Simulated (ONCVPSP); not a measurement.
**astatine (At): ONCV pseudisation with PBE, fully relativistic reference atom.**

The input file (ONCVPSP 4.0.1):

```
# ATOM AND REFERENCE CONFIGURATION
# atsym  z   nc   nv     iexc    psfile
  At 85.00   13    2        4      upf
#
#   n    l    f
    1    0    2.00
    2    0    2.00
    2    1    6.00
    3    0    2.00
    3    1    6.00
    3    2   10.00
    4    0    2.00
    4    1    6.00
    4    2   10.00
    4    3   14.00
    5    0    2.00
    5    1    6.00
    5    2   10.00
    6    0    1.75
    6    1    5.25
#
# PSEUDOPOTENTIAL AND OPTIMIZATION
# lmax
    1
#
#   l,   rc,      ep,       ncon, nbas, qcut
    0    1.35    0.00    4    7    4.90
    1    1.80    0.00    3    6    4.60
#
# LOCAL POTENTIAL
# lloc, lpopt,  rc(5),   dvloc0
    4    2    0.95    4.00
#
# VANDERBILT-KLEINMAN-BYLANDER PROJECTORs
# l, nproj, debl
    0    3    2.30
    1    2    1.70
#
# MODEL CORE CHARGE
# icmod, fcfact, rcfact
    0    0.00    0.00
#
# LOG DERIVATIVE ANALYSIS
# epsh1, epsh2, depsh
   -2.00    5.00    0.02
#
# OUTPUT GRID
# rlmax, drl
    6.00    0.01
#
# TEST CONFIGURATIONS
# ncnf
    4
# nvcnf
#   n    l    f
    2
    6    0    2.00
    6    1    5.00
#
    2
    6    0    2.00
    6    1    4.00
#
    2
    6    0    2.00
    6    1    3.00
#
    2
    6    0    2.00
    6    1    4.50
#
```

Command:

```bash
oncvpspr.x < At.dat > At.out
```

The program printed (shortened: citation, most of the input echo, consistency checks and plot data are left out):

```
ONCVPSP  (Optimized Norm-Conservinng Vanderbilt PSeudopotential)
relativistic version 4.0.1

#   n    l    f        energy (Ha)
    1    0    2.00    -3.5190671D+03
    2    0    2.00    -6.3734669D+02
    2    1    6.00    -5.1720578D+02    -6.1278223D+02
    3    0    2.00    -1.5548307D+02
    3    1    6.00    -1.2284052D+02    -1.4438738D+02
    3    2   10.00    -1.0030858D+02    -1.0483757D+02
    4    0    2.00    -3.6623900D+01
    4    1    6.00    -2.6379513D+01    -3.1760218D+01
    4    2   10.00    -1.7511297D+01    -1.8514250D+01
    4    3   14.00    -7.0246134D+00    -7.2632339D+00
    5    0    2.00    -6.8402606D+00
    5    1    6.00    -4.0092875D+00    -5.1048606D+00
    5    2   10.00    -1.4026330D+00    -1.5465810D+00
    6    0    1.75    -7.1559773D-01
    6    1    5.25    -2.2184073D-01    -3.3209763D-01

Reference configufation results
  iterations    24
  all-electron total energy (Ha)   -2.29275244D+04

Begin loop to  construct optimized pseudo wave functions
and semi-local pseudopoentials for all angular momenta

   Wellstate for l =  0  n =  7 kap= -1
     eigenvalue =   1.5844
     asymptotic potential =   2.0844
     half-point radius =  2.5687

   Wellstate for l =  0  n =  8 kap= -1
     eigenvalue =   3.8844
     asymptotic potential =   4.3844
     half-point radius =  2.8327

Calculating optimized projector #   1

 for l=   0

    Fraction of norm inside rc  0.148029
    Optimizing pswf for qcut=   4.89 a_B^-1,  ecut=  11.94 Ha

optimize: ERROR ps0norm > uunorm, code will stop
```

The run stopped because the continuity conditions at rc already need more norm inside rc than the all-electron wave has, so norm conservation cannot be met.

The run took about 0.74 s on one core of a shared server CPU.
